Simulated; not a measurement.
The nickel ion Ni+, configuration [Ar] 3d9. All-electron calculation, non-relativistic Kohn-Sham, LDA (Slater exchange, Perdew-Wang correlation), spin-unpolarised, spherical densities, point nucleus. Program: a radial shooting solver on a logarithmic mesh with Libxc functionals.

Local quantities along the radius. ELF = 1/(1 + alpha^2) is the electron localisation function; alpha = (tau - tau_W)/tau_unif compares the Pauli kinetic energy density with that of the uniform gas; -r V(r) is the screened charge that the Kohn-Sham potential presents (atomic units); s = |grad rho|/(2 (3 pi^2)^(1/3) rho^(4/3)) is the reduced gradient; r v_xc is r times the local exchange-correlation potential (hartree bohr).

r (bohr),ELF,alpha,-r V(r),s,r v_xc
0.003309,1.000,0.01680,27.65,0.3911,-0.07591
0.003731,1.000,0.01734,27.61,0.3941,-0.08492
0.00424,1.000,0.01802,27.55,0.3978,-0.09561
0.004781,1.000,0.01877,27.50,0.4018,-0.1067
0.005434,1.000,0.01972,27.43,0.4066,-0.1198
0.006127,1.000,0.02078,27.35,0.4117,-0.1334
0.006963,1.000,0.02214,27.27,0.4180,-0.1493
0.007851,0.999,0.02368,27.17,0.4247,-0.1656
0.008852,0.999,0.02555,27.07,0.4325,-0.1833
0.01006,0.999,0.02801,26.94,0.4419,-0.2037
0.01134,0.999,0.03089,26.80,0.4521,-0.2243
0.01289,0.999,0.03476,26.64,0.4646,-0.2477
0.01454,0.998,0.03941,26.47,0.4782,-0.2710
0.01639,0.998,0.04540,26.28,0.4937,-0.2953
0.01863,0.997,0.05386,26.05,0.5129,-0.3222
0.021,0.996,0.06455,25.82,0.5337,-0.3479
0.02387,0.994,0.08026,25.54,0.5592,-0.3754
0.02691,0.990,0.1010,25.25,0.5865,-0.4006
0.03035,0.983,0.1305,24.93,0.6174,-0.4249
0.03449,0.970,0.1769,24.56,0.6538,-0.4489
0.03889,0.945,0.2422,24.18,0.6903,-0.4692
0.0442,0.892,0.3481,23.73,0.7286,-0.4878
0.04983,0.801,0.4977,23.28,0.7585,-0.5025
0.05664,0.652,0.7299,22.75,0.7734,-0.5157
0.06386,0.491,1.018,22.21,0.7573,-0.5273
0.072,0.362,1.329,21.64,0.6989,-0.5405
0.08183,0.291,1.562,20.98,0.5893,-0.5603
0.09226,0.290,1.567,20.33,0.4660,-0.5871
0.1049,0.356,1.346,19.58,0.3563,-0.6261
0.1182,0.473,1.056,18.85,0.3019,-0.6710
0.1333,0.608,0.8026,18.07,0.2965,-0.7199
0.1515,0.724,0.6169,17.20,0.3317,-0.7709
0.1708,0.789,0.5178,16.36,0.3901,-0.8116
0.1942,0.813,0.4799,15.42,0.4712,-0.8423
0.2189,0.793,0.5105,14.53,0.5598,-0.8554
0.2488,0.705,0.6467,13.56,0.6585,-0.8519
0.2805,0.531,0.9392,12.63,0.7303,-0.8356
0.3163,0.325,1.442,11.69,0.7300,-0.8164
0.3595,0.204,1.973,10.68,0.5918,-0.8100
0.4053,0.210,1.941,9.729,0.3848,-0.8325
0.4606,0.336,1.406,8.725,0.2392,-0.8881
0.5194,0.526,0.9498,7.793,0.2206,-0.9554
0.5856,0.675,0.6940,6.880,0.2708,-1.020
0.6656,0.752,0.5742,5.950,0.3547,-1.070
0.7504,0.771,0.5455,5.146,0.4442,-1.094
0.8529,0.751,0.5761,4.384,0.5475,-1.091
0.9616,0.697,0.6587,3.772,0.6526,-1.065
1.084,0.608,0.8026,3.261,0.7667,-1.021
1.232,0.479,1.042,2.818,0.8978,-0.9591
1.389,0.350,1.364,2.489,1.028,-0.8945
1.579,0.232,1.818,2.213,1.175,-0.8239
1.78,0.154,2.341,2.013,1.329,-0.7594
2.024,0.100,3.001,1.847,1.530,-0.6933
2.282,0.066,3.762,1.724,1.786,-0.6326
2.572,0.042,4.780,1.623,2.147,-0.5717
2.924,0.024,6.400,1.531,2.712,-0.5050
3.297,0.013,8.845,1.453,3.501,-0.4406
3.747,0.006,13.34,1.376,4.785,-0.3707
4.224,0.002,21.07,1.308,6.675,-0.3056

On this mesh the ELF has minima near r = 0.092, 0.36 bohr, which separate the shells, and maxima near 0.19 (0.81), 0.75 (0.77).

The run behind this took 0.09 s (wall time) on one thread (processor not recorded).
